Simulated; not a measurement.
Reading a saddle point

A first-order saddle point of BH$_{3}$SF$_{2}$, closed shell, PBE0-D4/def2-TZVP, with one imaginary mode of 1090i cm⁻¹:

B1  (-0.291, -0.570, -0.028)
H2  (1.004, -0.873, 0.144)
F3  (-0.576, -0.668, -1.333)
F4  (-1.004, -1.257, 0.874)
H5  (0.877, 0.146, 0.430)
S6  (-0.179, 1.399, 0.570)
H7  (0.169, 1.823, -0.657)
(Å)

Basis: def2-TZVPP and def2-QZVPP; cores frozen in the correlated methods. Extrapolation: Hartree–Fock as exp(−7.88 √X), correlation as X^−2.97.

(1) Which contacts change along the imaginary mode, and what lies on either side? (A judgement: the text doesn't fix the answer.)

(2) Which side is lower, and how far does the saddle lie above each? (To be estimated.)

T1 diagnostic: at most 0.013. The start structure is not quite a true minimum (one mode of 33i cm⁻¹).

Results:

(1) By the calculation: The step is BHF₂ ([F][BH][F]) + H₂S → BHSF₂ ([F][B]([F])[SH]) + H₂, with the molecules in contact on both sides. Shortening one way: B1–S6, H2–H5; lengthening the same way: B1–H2, H5–S6.
```json
{"pair": "B1–S6", "one side (Å)": "2.97", "saddle (Å)": "2.06", "other side (Å)": "1.80"}
{"pair": "H2–H5", "one side (Å)": "3.14", "saddle (Å)": "1.07", "other side (Å)": "0.75"}
{"pair": "B1–H2", "one side (Å)": "1.19", "saddle (Å)": "1.34", "other side (Å)": "3.12"}
{"pair": "H5–S6", "one side (Å)": "1.34", "saddle (Å)": "1.64", "other side (Å)": "3.55"}
```

(2) By the calculation: The side with B1–S6, H2–H5 short is lower by 29.2 kJ/mol; the saddle lies 175.3 kJ/mol above it and 146.1 kJ/mol above the other (CCSD(T) at an estimated basis limit (MP2 extrapolated from triple and quadruple zeta, plus CCSD(T) − MP2 in triple zeta); electronic energies).

Labels in which every atom is bracketed show which atoms are joined, not bond orders.

For scale, one of the runs: CCSD(T)/def2-TZVPP, 177 basis functions, launched by `dft run in.yaml --threads 2 --pin off --events-out ev --progress --plain --max-ram 4352MiB`. The run took 56 s on 2 CPU threads of an AMD EPYC 7R43 (shared host), with 1.7 GiB of host memory at its peak.
